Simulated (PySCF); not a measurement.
The aim was a calculation of disilicic acid (H6O7Si2), singlet, geometry from GFN2-xTB with PBE/STO-3G (PySCF).

Input for PySCF:
```python
from pyscf import gto, scf, dft

mol = gto.Mole()
mol.atom = '''
O     2.79480622    0.38354433    0.45298601
Si    1.39657057   -0.42578146    0.36005253
O     1.40826964   -1.47604778   -0.86558218
O     1.17840500   -1.21446863    1.75406439
O     0.20610636    0.67775399    0.12016386
Si   -1.33571732    0.52713486   -0.32668733
O    -1.77408327    1.90023071   -1.07930675
O    -1.43148514   -0.79897765   -1.27015769
O    -2.37053550    0.29451132
H     3.12550669    0.82125491   -0.32565780
H     0.54854301   -1.73427827   -1.19805730
H     1.34739105   -0.75841879    2.57348028
H    -1.17309060    2.29927317   -1.70145853
H    -2.29689945   -1.17392058   -1.41271921
H    -2.49526227    0.99477171    1.52979510
'''
mol.basis = 'sto-3g'
mol.verbose = 5
mol.build()

mf = dft.RKS(mol)
mf.xc = 'pbe'
mf.kernel()
mf.analyze()
```

It wrote (shortened):

```
Traceback (most recent call last):
  File "input.py", line 23, in <module>
  File "site-packages/pyscf/gto/mole.py", line 2558, in build
  File "site-packages/pyscf/gto/mole.py", line 394, in format_atom
  File "site-packages/pyscf/gto/mole.py", line 394, in <listcomp>
  File "site-packages/pyscf/gto/mole.py", line 372, in str2atm
ValueError: Coordinates error in O    -2.37053550    0.29451132
```

Find the mistake and give the fix.

The z coordinate of atom 9 was lost. The program stops before any SCF cycle: `ValueError: Coordinates error in O    -2.37053550    0.29451132`. Mend: give three coordinates.
```diff
-O    -2.37053550    0.29451132
+    O    -2.37053550    0.29451132    0.89627042
```
The mended run converges to -1094.29439 Eh.
